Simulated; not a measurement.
A set of 12 reactions (ligand exchange), with CCSD(T)/CBS values in kJ/mol:

```
                                                                                     reaction      ΔE
                                             `C[NH][GeH2][F]` + HCl → `C[NH][GeH2][Cl]` + H–F   -15.1
       `CCBB[SiH3]` + `[OH][Mg][N]([SiH3])[SiH3]` → `[SiH3][O][Mg][N]([SiH3])[SiH3]` + `BBCC`  -129.1
                                           `C=C[Si](C)(O)F` + CH₃OH → `CO[Si](C)(O)F` + `C=C`  -113.1
                `F/[C]([AlH2])=C\[SiH3]` + `OP[SiH3]` → `O[P]([AlH2])[SiH3]` + `F/C=C/[SiH3]`   -40.5
          `[SiH3]B([SiH3])[SiH3]` + `O=C[SiH](O)Cl` → `O=C[SiH](Cl)O[SiH3]` + `[SiH3]B[SiH3]`  -102.4
                                           `[AlH2][O]C=S` + `C[SeH]` → `C[Se][AlH2]` + `OC=S`    14.2
                                             `C[O][GaH][CH3]` + CH₃OH → `C[O][GaH][O]C` + CH₄   -70.8
                                `N[SiH2][GeH3]` + `N[SiH](O)Cl` → `N[SiH2]O[SiH](N)Cl` + GeH₄  -116.6
                                         `CO[SiH2]OC(C)=O` + CH₃SH → `CO[SiH2]SC` + `CC(=O)O`    29.0
                      `C[N](C)[In]([SH])[Cl]` + `O[SiH3]` → `[SiH3][O][In]([SH])[Cl]` + `CNC`   -29.7
                                         `O[SiH]([SiH3])S` + `OCO` → `OCO[SiH3]` + `O[SiH2]S`   -80.6
`[OH][SbH][NH][SiH3]` + `[OH][GeH2][O][SiH3]` → `[SiH3][O][GeH2][O][SiH3]` + `[NH2][SbH][OH]`   -38.3
```

Calculated with an electronic-structure code (gas phase, PBE0-D4/def2-TZVP geometries, no zero-point term in ΔE). CBS: MP2 limit from def2 TZ/QZ plus the TZ coupled-cluster correction, frozen cores. This one scheme is used for every species. Double bonds are as drawn, so ΔE can hold a change between cis and trans. Functionals use def2-TZVPP. B3LYP here is the variant with VWN-RPA as its local correlation; programs differ in this. def2 core potentials past Kr. For Ga, Ge, In, Mg, Sb, Se outer-core shells are correlated without core-valence functions, which leaves a few kJ/mol of doubt a bond. Scalar relativity is left out up to krypton. Each species was taken in one conformer, which may not be the lowest.

Task: Give the mean, mean absolute and largest difference (level minus CCSD(T)/CBS, kJ/mol) for: PBE-D4, PBE0-D4, ωB97X-V, ωB97M-V, r2SCAN, B3LYP, MP2/def2-TZVPP, SCS-MP2/def2-TZVPP, CCSD/def2-TZVPP, CCSD(T)/def2-TZVPP, MP2/def2-QZVPP, SCS-MP2/def2-QZVPP, MP2/CBS(def2), CCSD/CBS(def2). (Best estimate.)

Result: The calculation gave: 
```tsv
level	mean	mean absolute	largest
PBE-D4	7.1	13.3	29.7
PBE0-D4	3.8	9.5	19.7
ωB97X-V	0.8	2.7	7.9
ωB97M-V	0.3	2.3	4.8
r2SCAN	0.8	4.8	11.0
B3LYP	0.7	4.6	10.5
MP2/def2-TZVPP	-1.7	3.6	-8.7
SCS-MP2/def2-TZVPP	-2.8	6.5	-13.2
CCSD/def2-TZVPP	-0.4	3.8	6.4
CCSD(T)/def2-TZVPP	0.6	2.0	-4.4
MP2/def2-QZVPP	-2.3	3.6	-8.6
SCS-MP2/def2-QZVPP	-3.4	6.3	-13.3
MP2/CBS(def2)	-2.3	3.6	-7.3
CCSD/CBS(def2)	-1.0	2.5	-5.0
```

The largest T1 diagnostic in the set is 0.018, for `[AlH2][O]C=S` (customary mark 0.02).

CCSD(T)/CBS is a level of theory with its own doubt, and the functionals carry their triple-zeta basis error, so these figures describe this set and don't rank the functionals.

Wall times of runs on species here (2 to 15 atoms): PBE-D4/def2-TZVPP single point (47 runs), 0.2 to 21 s each on 2 to 8 threads, plus one NVIDIA H100 GPU for 7 of the runs; wB97X-V/def2-TZVPP single point (47 runs), 0.4 to 16 s each on 2 to 8 threads, plus one NVIDIA H100 GPU for 7 of the runs; wB97M-V/def2-TZVPP single point (47 runs), 0.55 to 22 s each on 2 to 8 threads, plus one NVIDIA H100 GPU for 7 of the runs; CCSD(T)/def2-QZVPP single point (10 runs), 0.75 to 87 s each on 2 to 4 threads, plus one NVIDIA H100 GPU for 3 of the runs; PBE0-D4/def2-TZVP relaxation (47 runs), 0.65 to 76 s each on 2 to 8 threads, plus one NVIDIA H100 GPU for 8 of the runs; PBE0-D4/def2-TZVP vibrational analysis (36 runs), 1.2 s to 3.7 min each on 2 to 8 threads, plus one NVIDIA H100 GPU for 2 of the runs. They ran on various AMD EPYC, Arm Neoverse and Intel Xeon processors (where recorded). Some hosts and some GPUs were shared, and the program was a development build.
